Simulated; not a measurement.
Consider the ligand exchange at a B–N bond: `BN[SiH2]NC` + `N=CO` → `BN=CO` + `CN[SiH2]N`.

Gas-phase electronic energies from the program, PBE0-D4/def2-TZVP geometries. CBS: MP2 limit from def2 TZ/QZ plus the TZ coupled-cluster correction, frozen cores. This one scheme is used for every species. Functionals use def2-TZVPP. One conformer a species, not always the lowest.

```
     species  ωB97M-V energy (Eh)
`BN[SiH2]NC`           -467.41302
      `N=CO`           -169.89088
     `BN=CO`           -195.34947
 `CN[SiH2]N`           -441.94107
```

Problem. Work out ΔE.

Solution. ΔE = (-195.34947) + (-441.94107) − (-467.41302) − (-169.89088) = 0.01336 Eh = +35.1 kJ/mol. CCSD(T)/CBS gives +37.6 kJ/mol.

Largest T1 diagnostic among the species: 0.015.

The D4 term adds +3.1 kJ/mol with B3LYP and +1.9 kJ/mol with PBE0; it sums over pairs of atoms, weighted by their polarisabilities, and B3LYP, whose exchange is more repulsive, gets the larger term. From PBE to PBE0 (25 % exact exchange), in def2-TZVPP and without D4, ΔE moves by +5.5 kJ/mol.

B3LYP here is the variant with VWN-RPA as its local correlation; programs differ in this.

Wall-clock times of runs on species here (6 to 14 atoms): PBE0-D4/def2-TZVPP single point (4 runs), 0.85 to 3.5 s each; PBE0-D4/def2-TZVP vibrational analysis (3 runs), 23 s to 2 min each. They ran on 2 to 4 threads of various AMD EPYC and Arm Neoverse processors. The hosts were shared, and the program was a development build.
